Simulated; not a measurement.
An input meant for Zn₂O⁺ (charge 1, doublet; scaled by 1.25).

```yaml
crystal:
  periodic: [false, false, false]
  atoms:
    - {symbol: Zn, position_ang: [-0.688544, 0.968794, 1.777086]}
    - {symbol: Zn, position_ang: [1.110281, -0.999256, -1.529529]}
    - {symbol: O, position_ang: [-0.421738, 0.030462, -0.247557]}
basis:
  gaussian: {orbitals: cc-pVTZ-PP, final_grid: {core_spheres: 20, valence_spheres: 16, degree: 47}}
total_charge: 1
magnetization: {spin_polarized: true, initial_magnetization: 1}
hamiltonian: {xc: {name: PBE}, dispersion: d3bjatm}
scf: {omitted_lower_state_checks: [starts]}
output: {forces: true}
```

```sh
$ dft run in.yaml --threads 4 --pin off --events-out ev --progress --plain --max-ram 3916MiB
```

It prints (some lines left out):

```
Functional definition: PBE
Error: [file] the basis set cc-pVTZ-PP has no functions for O
```

What is wrong with this run?

The basis set is misnamed or doesn't suit the job. The input was rejected before any iteration.

The calculation behind this (3 atoms in its input) lasted 0.05 s of wall time on 4 threads of Arm Neoverse N1. The host was shared, and the program was a development build.
